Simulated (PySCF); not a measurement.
Lowest empty level (eV) of eight silicon and germanium compounds: PBE beside HF, computed with PySCF for isolated molecules in the bases named; differences from unrounded values. The eight are the first of their class met in an unordered collection, after screening for sound electronic states; none was chosen by its value. Each molecule has one DFT geometry for both levels.

```csv
molecule,basis,HF,PBE,difference
"difluoromethyl(fluoro)silane (CH3F3Si), SMILES F[SiH2]C(F)F",def2-TZVP,2.63,-1.42,-4.05
"Si(CCH)(Cl)2(OMe) (C3H4Cl2OSi), SMILES C#C[Si](Cl)(Cl)OC",def2-TZVP,2.97,-1.69,-4.65
"Se(OH)(OSiH3) (H4O2SeSi), SMILES [SiH3]O[Se]O",def2-TZVP,2.25,-2.31,-4.56
"CH₈FN₃Si, SMILES N[Si](N)(N)CF",def2-TZVP,3.33,-0.02,-3.35
"CH6Cl2Si2, SMILES C[Si]([SiH3])(Cl)Cl",def2-TZVP,2.92,-1.21,-4.13
"C₂H₅NOSi, SMILES C(#N)C[SiH2]O",def2-TZVP,2.63,-1.16,-3.78
"Ge(F)2(Br)(OH) (BrF₂GeHO), SMILES [OH][Ge]([F])([F])[Br]",def2-TZVP,2.26,-2.67,-4.93
"C₂H₇NSi₂, SMILES [SiH3][C@H]1N=C[SiH2]1",def2-TZVP,2.55,-2.12,-4.68
```

PBE lies below HF in 8 and above it in 0 of the eight; the mean signed difference is -4.27 and the largest -4.93 eV.
